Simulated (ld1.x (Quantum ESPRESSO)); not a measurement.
What one change does to a pseudopotential (astatine (At), TM)

- Element: astatine
- Generator: ld1.x (Quantum ESPRESSO) 7.5
- Type: norm-conserving Troullier–Martins (Kleinman–Bylander form)
- Functional: PBEsol
- Relativity: scalar-relativistic
- Frozen core: [Xe] 4f14
- Valence charge: 17
- Reference configuration: 5d10 6s2 6p5
- Partial waves: 6p (bound): rc 2.00 bohr; 5d (bound): rc 1.30 bohr; 6s (bound): rc 1.40 bohr
- Local potential: the s channel
- Core correction: none

All-electron outer shells of the reference configuration (PBEsol, scalar-relativistic, ld1.x):

```csv
shell,level (eV),outermost node (bohr),outermost maximum (bohr)
5s,-186.52,0.43,0.74
5p,-116.78,0.46,0.81
5d,-39.60,0.49,0.97
6s,-19.43,0.93,1.70
6p,-6.69,1.07,2.16
```

Change: wave 5d (bound): rc 1.30 bohr becomes 5d (bound): rc 1.00 bohr.

Cutoffs: the cutoffs (Ry, on a coarse ladder) from which the occupation-weighted sum of valence levels, in a spherical-Bessel basis at the reference potential, stays within 10 and 1 mRy of its value at 400 Ry; they do not see the model core or the augmentation charge, which bear on the density cutoff. Errors are all-electron minus pseudo energies relative to the spin-unpolarised reference configuration.

What does the change do?

The potential gets harder (100 Ry and 180 Ry → 110 Ry and 200 Ry); of the 7 tests that both files solve, the error grows in 0 and shrinks in 1 by more than 15 % and 0.3 meV (median size 5.9 → 5.8 meV); neither file shows a bound ghost. A smaller radius makes the pseudo-wave follow the all-electron one further in, where it bends more sharply, so more plane waves are needed.

```tsv
quantity	base	changed
cutoff, loose	100 Ry	110 Ry
cutoff, tight	180 Ry	200 Ry
bound ghosts	none	none
error for 5d10 6s2 6p4, meV [ΔE 10.52 eV]	-3.5	-3.5
error for 5d10 6s2 6p3, meV [ΔE 29.28 eV]	-6.1	-6.1
error for 5d10 6s2 6p2, meV [ΔE 56.97 eV]	-5.9	-5.8
error for 5d10 6s2 6p1, meV [ΔE 94.16 eV]	-0.4	-0.1
error for 5d10 6s1 6p5, meV [ΔE 24.10 eV]	+5.0	+5.2
error for 5d9 6s2 6p5, meV [ΔE 46.36 eV]	-60	-57
error for 5d9 6s2 6p6, meV [ΔE 34.71 eV]	-131	-128
s: phases at 2.20 bohr within 0.05 rad from the reference energy up to (Ry; the scan ends near 5)	0.6	0.6
p: phases at 2.20 bohr within 0.05 rad from the reference energy up to (Ry; the scan ends near 5)	to the end of the scan	to the end of the scan
d: phases at 2.20 bohr within 0.05 rad from the reference energy up to (Ry; the scan ends near 5)	0.8	0.8
```

Of two timed runs behind this, the shorter took 4.6 s of wall time and the longer 4.7 s, on one thread (processor not recorded).
